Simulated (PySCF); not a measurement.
## Fm⁵⁵⁺ (fermium, charge +55) across methods

[Kr] 4d9, 2D determinant. Calculation: PySCF 2.14, in an even-tempered Gaussian basis (17 s from 7.7 bohr⁻², ratio 2.5; 12 p from 10 bohr⁻², ratio 2.5; 8 d from 10 bohr⁻², ratio 2.5; 4 f from 49 bohr⁻², ratio 2.7; 3 g from 73 bohr⁻², ratio 2.7); the non-relativistic Hamiltonian (point nucleus).

```csv
method,E (hartree),mean ε 4p β (eV),mean ε 4d α (eV),mean ε 4d β (eV),Σ⟨r²⟩ (bohr²),⟨S²⟩
PBE,-29079.43,-3705.2,-3458.6,-3454.9,2.083,0.750
UHF,-29077.88121,-3764.0,-3500.6,-3495.3,2.084,0.750
LDA,-29067.54,-3704.0,-3458.0,-3454.3,2.084,0.750
M06-2X,-29082.07,-3733.8,-3481.3,-3477.2,2.082,0.750
r2SCAN,-29080.00,-3712.5,-3461.8,-3457.4,2.084,0.750
PBE0,-29079.75,-3720.5,-3469.7,-3465.6,2.083,0.750
BLYP,-29080.87,-3704.6,-3458.2,-3454.5,2.083,0.750
```

A non-relativistic calculation at this Z misses sizeable relativistic shifts. Spin-orbit coupling, absent here, splits the open shell strongly.
